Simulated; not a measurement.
All-electron atom: Md46+ in [Kr] 4d10 4f9. Method: Dirac Kohn-Sham, relativistic LDA (MacDonald-Vosko exchange, VWN5 correlation), spin-unpolarised, spherical densities, finite nucleus; open shells fill j = l - 1/2 first; Fermi nuclear charge, rms radius 5.89 fm (estimated from 0.836 A^(1/3) + 0.57 fm); computed with a radial shooting solver on a logarithmic mesh with Libxc functionals.

Radial electron density D(r) = 4 pi r^2 rho(r):

| r (bohr) | D(r) (e/bohr) |
|---|---|
| 0.0004969 | 15.90 |
| 0.0006317 | 21.67 |
| 0.000803 | 29.24 |
| 0.001021 | 38.98 |
| 0.001298 | 51.26 |
| 0.00165 | 66.31 |
| 0.002097 | 84.07 |
| 0.002666 | 103.9 |
| 0.003389 | 124.6 |
| 0.004309 | 143.7 |
| 0.005477 | 158.2 |
| 0.006963 | 164.9 |
| 0.008852 | 162.4 |
| 0.01125 | 152.9 |
| 0.01431 | 143.6 |
| 0.01819 | 144.9 |
| 0.0233 | 162.9 |
| 0.02963 | 187.7 |
| 0.03766 | 198.4 |
| 0.04788 | 183.5 |
| 0.06086 | 163.2 |
| 0.07737 | 170.5 |
| 0.09836 | 192.4 |
| 0.125 | 176.1 |
| 0.159 | 127.8 |
| 0.2021 | 114.0 |
| 0.2569 | 125.1 |
| 0.3266 | 95.20 |
| 0.4151 | 39.55 |
| 0.5278 | 8.045 |
| 0.6709 | 0.7016 |
| 0.8529 | 0.02192 |

D(r) has 4 maxima, at r = 0.00736, 0.0368, 0.103, 0.253 bohr, and minima at 0.0159, 0.0654, 0.190 bohr, inside which lie 2.13, 10.86, 30.41 electrons.

The run behind this needed 0.1 s of wall time on one thread (processor not recorded).
